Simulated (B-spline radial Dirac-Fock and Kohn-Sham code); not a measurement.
## Ac: non-radiative channels of the M2 vacancy

System: the Ac atom in the configuration [Rn] 6d2 7s1 (an excited configuration).

Method: independent-particle radiative and Coulomb Auger rates from relativistic LDA hole-state orbitals, with Dirac-Fock energies. Computed with an atomic code on a B-spline grid. Kinetic energies are configuration averages from the vacuum level; the two-hole energies are estimated from single-hole states.

```csv
transition,kinetic energy (eV),width (meV),share (%)
M2-M3N4,11.43,87.5,0.6
M2-M3N5,48.18,224,1.6
M2-M5N1,114.2,123,0.9
M2-M4N2,118.5,824,5.8
M2-M5N2,268.4,919,6.4
M2-M4N3,313.1,630,4.4
M2-M3N6,375.9,485,3.4
M2-M3N7,385.8,410,2.9
M2-M4N4,563.0,282,2.0
M2-M4N5,597.7,410,2.9
M2-M4N6,928.6,2600,18.2
M2-M4N7,935.8,4080,28.6
M2-M4O1,983.1,191,1.3
M2-M4O2,1044.5,154,1.1
M2-M5N6,1077.1,129,0.9
M2-M4O3,1088.8,133,0.9
M2-M4O5,1189.0,80.6,0.6
M2-M5O2,1194.9,132,0.9
M2-N2N3,2571.3,145,1.0
M2-N2N4,2824.5,149,1.0
M2-N2N5,2855.0,234,1.6
M2-N2N6,3184.6,96.0,0.7
M2-N2N7,3191.5,158,1.1
M2-N6N7,3997.1,163,1.1
```

Coster-Kronig rates are the weakest part of this model and often come out 1.5 to 2.5 times too large. The listed channels hold 90 % of the non-radiative rate. Summed by principal shells, of 14.3 eV in all: MMN 80.2 %, MNN 9.0 %, MMO 7.2 %, MNO 2.1 %, MMP 1.0 %, MNP 0.3 %.
